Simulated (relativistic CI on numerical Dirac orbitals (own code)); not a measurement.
Computed by Dirac-Coulomb-Breit CI, orbitals from a KLI potential per configuration, model QED (radiative potential, 1s self-energy scaled to tabulated hydrogen-like ionisation energies), unscaled Slater integrals (own radial code, finite nucleus).

Configuration list (outside the closed core [Kr] 4d10 4f14 5s2): 5p⁶5d¹⁰6s, 5p⁶5d¹⁰5f, 5p⁶5d¹⁰6p, 5p⁶5d¹⁰6d, 5p⁶5d⁹6s5f, 5p⁶5d¹⁰6f, 5p⁶5d⁹6s², 5p⁶5d¹⁰6g, 5p⁶5d¹⁰7s, 5p⁶5d¹⁰5g, 5p⁶5d⁹6s5g, 5p⁶5d⁹6s6p, 5p⁶5d¹⁰7p, 5p⁵5d¹⁰6s5f, 5p⁶5d¹⁰7d, 5p⁶5d¹⁰8s, 5p⁶5d⁹6s6d, 5p⁶5d¹⁰8p, 5p⁵5d¹⁰6s5g. Double excitations out of closed p, d and f shells are left out; levels of such configurations are missing from the list, as are those of other unlisted configurations, and high levels can miss mixing partners.

At this charge transitions that keep the count of f electrons are usually good to a few per cent. Levels that differ in their count of f electrons can be misplaced by several ten thousand cm⁻¹, since the correlation energy of f electrons is missing or only estimated; rates across such gaps can be off by orders of magnitude.

Outline of the computed level scheme of Bk XIX. Lowest level of each configuration: 5p⁶5d¹⁰6s ²S1/2 at 0.000 eV; 5p⁶5d¹⁰5f ²F°5/2 at 23.135 eV; 5p⁶5d¹⁰6p ²P°1/2 at 29.274 eV; 5p⁶5d¹⁰6d ²D3/2 at 100.983 eV; 5p⁶5d⁹6s² ²D5/2 at 111.012 eV; 5p⁶5d⁹6s5f ⁴P°1/2 at 125.656 eV; 5p⁶5d⁹6s6p ⁴P°5/2 at 136.001 eV; 5p⁶5d¹⁰7s ²S1/2 at 141.571 eV; 5p⁶5d¹⁰5g ²G9/2 at 143.815 eV.

Some strong electric-dipole decays among the lowest 45 levels: 5p⁶5d¹⁰5g ²G7/2 → 5p⁶5d¹⁰5f ²F°5/2 (6.2e+11 s⁻¹); 5p⁶5d¹⁰5g ²G9/2 → 5p⁶5d¹⁰5f ²F°7/2 (6.2e+11 s⁻¹); 5p⁶5d¹⁰7s ²S1/2 → 5p⁶5d¹⁰6p ²P°3/2 (2.0e+11 s⁻¹); 5p⁶5d¹⁰6d ²D3/2 → 5p⁶5d¹⁰6p ²P°1/2 (1.7e+11 s⁻¹); 5p⁶5d⁹6s5f ⁴D°1/2 → 5p⁶5d¹⁰6s ²S1/2 (9.5e+10 s⁻¹); 5p⁶5d⁹6s5f ⁴D°3/2 → 5p⁶5d¹⁰6s ²S1/2 (8.5e+10 s⁻¹); 5p⁶5d¹⁰7s ²S1/2 → 5p⁶5d¹⁰6p ²P°1/2 (8.5e+10 s⁻¹); 5p⁶5d¹⁰6d ²D5/2 → 5p⁶5d¹⁰6p ²P°3/2 (8.4e+10 s⁻¹).

LS names give the leading component of a level, which can be under half, so a name can repeat, a term be missing and a line seem to break the LS rules.

Run time: the run behind this took 1.7 s (wall time) on one thread of Arm Neoverse V2. The host was shared, so the time is rough.
